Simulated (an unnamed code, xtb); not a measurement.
**Relative energy of two structures of C2H5AlF2O**

Structure a is `CC[O][Al]([F])[F]`, a singlet and structure b is a singlet given by its coordinates. Both are isolated molecules in the gas phase, relaxed with PBE0-D4/def2-SVP; the shapes shown needn't be the lowest conformers.

a (Å):

```
atom    x (Å)    y (Å)    z (Å)
   C   0.6343  -0.6610   1.0504
   C   0.0226  -1.0384  -0.2830
  Al  -0.7929   1.6338  -0.9307
   F   0.5254   2.5484  -0.5318
   F  -2.1335   2.4120  -1.4904
   O  -0.8076  -0.0344  -0.7950
   H   1.2747  -1.4688   1.4365
   H  -0.1531  -0.4671   1.7963
   H   1.2524   0.2466   0.9553
   H  -0.5794  -1.9575  -0.1765
   H   0.8227  -1.2705  -1.0106
```

b (Å):

```
atom    x (Å)    y (Å)    z (Å)
   C   1.0851  -0.3995  -2.4751
   C   0.2584   0.0050  -1.2721
  Al  -0.9496  -1.5439  -1.5322
   F  -0.7913  -2.9192  -0.5993
   F  -2.4445  -1.3542  -2.2506
   O   0.3873  -1.6129  -2.9358
   H   0.7394  -2.0751  -3.7056
   H   2.1238  -0.6783  -2.2414
   H   1.0746   0.3267  -3.3020
   H  -0.2144   0.9890  -1.3937
   H   0.8355  -0.0048  -0.3374
```

Close contacts (Å): C1–C2 1.51, C1–O6 1.47, C2–Al3 1.98, Al3–F4 1.67, Al3–F5 1.67, Al3–O6 1.94, C1–H8 1.10, C1–H9 1.10, C2–H10 1.10, C2–H11 1.10, O6–H7 0.96.

Estimate E(b) − E(a) at the level CCSD(T)/def2-SVP + ΔMP2/def2-TZVPP.

Calculated at CCSD(T)/def2-SVP + ΔMP2/def2-TZVPP: E(b) − E(a) = +14.3 kcal/mol, so structure a lies lower.

The same difference at several levels:

```csv
level,geometry,E(b) − E(a) (kcal/mol),departure from the last row (kcal/mol),"job, with rough time for the two"
PBE0-D4/def2-SVP,PBE0-D4/def2-SVP,+9.4,−4.9,"optimisation, 2.3 min"
HF/def2-SVP,PBE0-D4/def2-SVP,+14.6,+0.3,part of the CCSD(T) run
MP2/def2-SVP,PBE0-D4/def2-SVP,+13.1,−1.3,part of the CCSD(T) run
CCSD(T)/def2-SVP,PBE0-D4/def2-SVP,+12.8,−1.5,single point
CCSD(T)/def2-SVP + ΔMP2/def2-TZVPP,PBE0-D4/def2-SVP,+14.3,,"single point, 48 s"
```

None of the levels shown reverses the order. The largest departure from CCSD(T)/def2-SVP + ΔMP2/def2-TZVPP is that of PBE0-D4/def2-SVP, 4.9 kcal/mol. Levels run at GFN2-xTB geometries aren't shown. The last row adds to CCSD(T) the change of the MP2 difference between the two basis sets, here +1.5 kcal/mol.

With thermal terms from frequencies at re-optimised GFN2-xTB minima (ideal gas, soft modes damped towards free rotors, one conformer each, 298.15 K, 1 atm): the zero-point term adds −1.0 kcal/mol; ΔH is +13.2 and ΔG +13.8 kcal/mol.

The correlated steps freeze 10 core orbitals. Run with the unnamed code, xtb 6.7.1; the last row on 2 threads of Intel(R) Xeon(R) Platinum 8259CL CPU @ 2.50GHz (Skylake/Cascade Lake) on a shared host.

Wall-clock times with 11 atoms in the input: unnamed code (10 runs), 0.32 s to 1.9 min each. They ran on 2 threads of Intel Xeon Platinum 8259CL (Skylake/Cascade Lake). The machines were shared, so the times are rough. The unnamed code was a development build.
